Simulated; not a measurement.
Gas-phase electronic energies from the program, PBE0-D4/def2-TZVP geometries. CCSD(T)/CBS adds triple-zeta CCSD(T) − MP2 to the extrapolated MP2 energy (def2 sets, frozen cores). Functionals use def2-TZVPP. For Ga, Ge outer-core shells are correlated without core-valence functions, which leaves a few kJ/mol of doubt a bond. Scalar relativity is left out up to krypton.

`[BH2][GeH2][SiH3]` + `C#[C][GaH][CH3]` → `[BH2][GaH][CH3]` + `C#[C][GeH2][SiH3]`  (redistribution)

```tsv
level	ΔE (kcal/mol)	difference from CCSD(T)/CBS
PBE-D4	9.2	-0.8
ωB97X-V	9.1	-0.9
ωB97M-V	9.4	-0.6
B2PLYP	9.6	-0.4
PBE	9.1	-0.9
SCS-MP2/def2-TZVPP	9.5	-0.5
CCSD/def2-TZVPP	9.5	-0.5
HF/def2-QZVPP	9.5	-0.5
MP2/def2-QZVPP	10.2	0.2
SCS-MP2/def2-QZVPP	9.7	-0.3
CCSD(T)/CBS	10.0	0
```

Largest T1 diagnostic among the species: 0.013.

CCSD(T)/CBS has its own doubt, a few kJ/mol and more with outer-core shells, so smaller differences from it don't rank the levels.

Wall-clock times of runs on species here: PBE0-D4/def2-TZVP vibrational analysis (3 runs), 1.7 to 3 min each. They ran on 2 to 4 threads of AMD EPYC 7R13 or Intel Xeon Platinum 8259CL (where recorded). Some shared hosts; development build.
